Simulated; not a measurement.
Reactions of C$_{3}$H$_{6}$BI, SMILES `BC(=C)CI`.

Computed with an electronic-structure code on PBE0-D4/def2-TZVP structures; ΔE is electronic, products minus reactants. CCSD(T)/CBS adds triple-zeta CCSD(T) − MP2 to the extrapolated MP2 energy (def2 sets, frozen cores). This one scheme is used for every species. Elements past krypton have def2 core potentials. For Ge, I outer-core shells are correlated without core-valence functions, which leaves a few kJ/mol of doubt a bond. Scalar relativity is left out up to krypton. Each species was taken in one conformer, which may not be the lowest.

(1) Order these by ΔE at CCSD(T)/CBS, lowest first. (An estimate is asked.)
A. `BC(=C)CI` + SiH₄ → `BC(=C)C[SiH3]` + HI
B. `BC(=C)CI` + `[BH2][AlH][OH]` → `B[O][AlH][BH2]` + `C=CCI`
C. `BC(=C)CI` + `[NH2][GeH3]` → `BC(=C)[NH][GeH3]` + `CI`
D. `BC(=C)CI` + `[CH3][AlH2]` → `[AlH2][CH2]CI` + `BC=C`
E. `BC(=C)CI` + CH₃OH → `BOC` + `C=CCI`
F. `BC(=C)CI` + `O[SiH2]F` → `F[SiH2]OCI` + `BC=C`

Largest T1 diagnostic: 0.014, for `BOC`.

Results:

(1) E (-126.9 kJ/mol), B (-117.3 kJ/mol), A (-29.4 kJ/mol), C (+9.4 kJ/mol), D (+19.1 kJ/mol), F (+67.7 kJ/mol).

Wall-clock times of runs on species here: PBE0-D4/def2-TZVP vibrational analysis (12 runs), 3.6 s to 3.2 min each. They ran on 2 to 4 threads of various Arm Neoverse and Intel Xeon processors (where recorded). Some shared hosts; development build.
